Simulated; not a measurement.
Rf III, configuration [Rn] 5f14 7s2 (the NIST ground configuration).

Method: scalar-relativistic Kohn-Sham, PBE, spin-polarised, spherical densities, finite nucleus; Fermi nuclear charge, rms radius 5.95 fm (estimated from 0.836 A^(1/3) + 0.57 fm); computed with a radial shooting solver on a logarithmic mesh with Libxc functionals.

Energy parts (eV):
total: -1046554.80
kinetic: 1308924.49
electron-nucleus: -2719281.37
Hartree: 379911.93
exchange-correlation: -16109.85

Orbitals (lengths in bohr, moments of r in powers of bohr):
| orbital | occ. | eigenvalue (eV) | <r^4> | <1/r> | <r> |
|---|---|---|---|---|---|
| 1s | 2 | -157664.1 | 9.865e-08 | 156.3 | 0.01124 |
| 2s | 2 | -30997.99 | 0.00001262 | 36.93 | 0.04712 |
| 2p | 6 | -24430.90 | 0.00001338 | 28.35 | 0.04576 |
| 3s | 2 | -8136.915 | 0.0004447 | 13.40 | 0.1222 |
| 3p | 6 | -6362.131 | 0.0005948 | 11.05 | 0.1295 |
| 3d | 10 | -5108.179 | 0.0004697 | 10.07 | 0.1187 |
| 4s | 2 | -2230.969 | 0.008482 | 5.874 | 0.2615 |
| 4p | 6 | -1654.469 | 0.01274 | 4.963 | 0.2876 |
| 4d | 10 | -1176.480 | 0.01556 | 4.467 | 0.2969 |
| 4f | 14 | -705.8018 | 0.01512 | 4.123 | 0.2850 |
| 5s | 2 | -542.4163 | 0.1325 | 2.743 | 0.5253 |
| 5p | 6 | -355.2867 | 0.2310 | 2.302 | 0.5998 |
| 5d | 10 | -188.3393 | 0.4315 | 1.942 | 0.6882 |
| 6s | 2 | -96.0151 | 2.998 | 1.174 | 1.139 |
| 6p | 6 | -51.9046 | 8.118 | 0.8983 | 1.441 |
| 5f | 14 | -36.3169 | 2.163 | 1.411 | 0.9357 |
| 7s | 2 | -20.3036 | 114.7 | 0.4442 | 2.829 |

The highest occupied level is 7s at -20.304 eV. The electron density at the nucleus is 1.951e+07 e/bohr^3 (large components only). For comparison, the ionisation energy in NIST's Atomic Spectra Database is 23.84 eV (theoretical). In exact Kohn-Sham theory the highest level is minus the ionisation energy, but local and semilocal functionals leave it too shallow, through self-interaction and a potential that decays too fast; potentials with the right tail come closer. The density falls to 0.001 e/bohr^3 at r = 4.25 bohr.

Beside tabulated values, note that scalar-relativistic runs lack spin-orbit coupling.

The calculation behind this took 0.38 s of wall time on one thread (processor not recorded).
